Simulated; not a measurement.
The numbers below are computed, except where a source is named.
Problem. Coherent X-ray form factor from a spherical all-electron density. Code: a radial shooting solver on a logarithmic mesh with Libxc functionals. Model: scalar-relativistic Kohn-Sham, PBE, spin-unpolarised, spherical densities, point nucleus.

| sin(theta)/lambda (1/angstrom) | f0 (electrons) |
|---|---|
| 0.05 | 48.930 |
| 0.1 | 48.720 |
| 0.15 | 48.373 |
| 0.2 | 47.894 |
| 0.25 | 47.290 |
| 0.3 | 46.566 |
| 0.4 | 44.803 |
| 0.5 | 42.688 |
| 0.6 | 40.319 |
| 0.8 | 35.212 |
| 1 | 30.200 |
| 1.25 | 24.813 |
| 1.5 | 20.753 |
| 2 | 15.951 |

The species is in the configuration that NIST lists as its ground one. Which atom or ion scatters so?

Solution. The polonium ion Po35+, [Kr] 4d10 4f3. Extrapolating in s^2 from the first two rows gives f0(0) = 49.0, near the electron count 49; among species with that count, the fall with angle is slower the higher Z, and the table is that of Z = 84.

The run behind this took 0.11 s (wall time) on one thread (processor not recorded).
